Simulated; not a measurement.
Neutral copernicium, 112 electrons, occupied as [Rn] 5f14 6d10 7s2 (a chosen configuration; the ground configuration is not known). Calculated with a radial shooting solver on a logarithmic mesh with Libxc functionals: non-relativistic Kohn-Sham, PBE, spin-polarised, spherical densities, point nucleus; relativity is left out, which matters for an element this heavy.

Radial electron density D(r) = 4 pi r^2 rho(r):

r (bohr),D(r) (e/bohr)
0.000616,4.240
0.0007229,5.701
0.0008483,7.633
0.0009955,10.17
0.001178,13.66
0.001382,17.98
0.001622,23.46
0.001903,30.34
0.002233,38.81
0.002621,49.02
0.003076,61.00
0.003609,74.60
0.004236,89.42
0.004971,104.7
0.00588,120.1
0.0069,132.7
0.008097,141.7
0.009502,146.3
0.01115,146.2
0.01309,142.6
0.01536,138.7
0.01802,138.4
0.02115,145.7
0.02482,162.0
0.02912,184.2
0.03445,205.9
0.04043,216.0
0.04744,212.0
0.05568,199.5
0.06534,191.6
0.07667,198.1
0.08998,213.8
0.1056,220.0
0.1239,203.5
0.1454,175.5
0.172,162.1
0.2019,171.0
0.2369,173.8
0.278,145.2
0.3262,99.26
0.3828,71.80
0.4492,73.01
0.5272,78.92
0.6186,68.95
0.726,48.38
0.852,32.04
1.008,24.22
1.183,20.55
1.388,16.27
1.629,11.26
1.911,6.961
2.243,4.056
2.632,2.353
3.089,1.391
3.625,0.8176
4.254,0.4539
5.032,0.2174
5.905,0.09220
6.929,0.03213
8.132,0.008761
9.543,0.001786
11.2,0.0002617

D(r) has 5 maxima, at r = 0.0102, 0.0417, 0.102, 0.224, 0.523 bohr, and minima at 0.0168, 0.0664, 0.171, 0.408 bohr, inside which lie 1.87, 11.39, 31.71, 61.95 electrons.

The calculation behind this took 0.73 s of wall time on one thread (processor not recorded).
